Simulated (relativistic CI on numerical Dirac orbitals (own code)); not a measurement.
**What each ingredient does to the levels of Lv¹¹⁰⁺**

Base calculation: Dirac-Coulomb-Breit CI, separate exchange-only KLI orbitals for each configuration, a model potential for QED, unscaled Slater integrals.

CI space (outside the closed core 1s2): 2s2 2p2, 2s 2p3, 2p4, 2s2 2p 3s, 2s2 2p 3p, 2s2 2p 3d, 2p3 3s, 2s 2p2 3s, 2p3 3p, 2s2 2p 4s, 2p3 3d, 2s2 2p 4p, 2s2 3s2, 2s 2p2 3p, 2s2 2p 4d, 2s2 2p 4f, 2s 2p2 3d, 2s2 3s 3p, 2s2 3s 3d, 2s2 2p 5s, 2s2 3p2, 2s2 2p 5p, 2s2 2p 5d, 2s2 2p 5f, 2s2 2p 5g, 2s2 3p 3d, 2s2 3d2, 2s 2p 3s2, 2s 2p2 4s, 2s 2p 3s 3p, 2s 2p2 4p, 2s 2p2 4d, 2s 2p2 4f, 2s 2p 3s 3d, 2s 2p 3p2, 2s 2p 3p 3d. Levels of other configurations are missing.

Variants: (1) QED terms removed; (2) configuration mixing switched off. Shifts of the energy above 2s2 2p2 3P_0, in eV, for the lowest level and the first level of each name with at least 55 % of one term (blank where a level changes its place among those of its configuration and J or its character, or is not in the variant):

| Level | Base | Δ(1) | Δ(2) |
| --- | --- | --- | --- |
| 2s2 2p2 3P_0 | 0.0 | 0.0 | 0.0 |
| 2s2 2p2 3P_1 | 13772.3 | +16.2 | -6.4 |
| 2s2 2p2 1D_2 | 13778.4 | +16.2 | -6.5 |
| 2s2 2p2 3P_2 | 27721.7 | +34.3 | +4.9 |
| 2s2 2p2 1S_0 | 27850.8 | +34.4 | +6.0 |
| 2s 2p3 3D°_3 | 28081.2 | +106.1 | -9.1 |
| 2s 2p3 3P°_0 | 28261.6 | +106.3 | -8.6 |
| 2s 2p3 1D°_2 | 28291.4 | +106.3 | -8.3 |
| 2p4 3P_2 | 28835.0 | +178.3 | -21.3 |
| 2p4 1S_0 | 28965.6 | +178.4 | -22.1 |
| 2s2 2p 3s 3P°_0 | 34061.5 | +12.9 | -3.7 |
| 2s2 2p 3s 3P°_1 | 34061.8 | +12.6 | -5.8 |
| 2s2 2p 3p 3D_1 | 34183.8 | +35.2 | -6.6 |
| 2s2 2p 3p 3P_0 | 34324.8 | +36.5 | +3.8 |
| 2s 2p2 3s 3P_0 | 34651.4 | +83.9 | -18.4 |
| 2s2 2p 3d 3F°_2 | 38414.6 | +45.3 | -6.6 |
| 2p4 3P_1 | 42730.4 | +196.8 | -9.7 |
| 2p4 1D_2 | 42736.5 | +196.8 | -9.5 |
| 2s2 2p 4s 3P°_1 | 45359.4 | +31.5 | -10.6 |
| 2s2 2p 4s 3P°_0 | 45360.1 | +31.5 | -10.2 |
| 2s2 2p 4p 3D_1 | 45407.9 | +40.6 | -10.7 |
| 2s2 2p 4p 3P_0 | 45459.0 | +40.4 | -12.3 |

At this charge energies of transitions that change n are usually good to better than 1 %, and those within a shell (Δn = 0) to a few per cent.

Ionisation energy from the two ground configurations alone: base 58221 eV; QED terms removed 58268.1 eV.

LS names give the leading component of a level, which can be under half, so a name can repeat, a term be missing and a line seem to break the LS rules.

Cost: 3 timed runs behind this needed 0.99 to 3.4 s of wall time each, on one thread (processor not recorded).
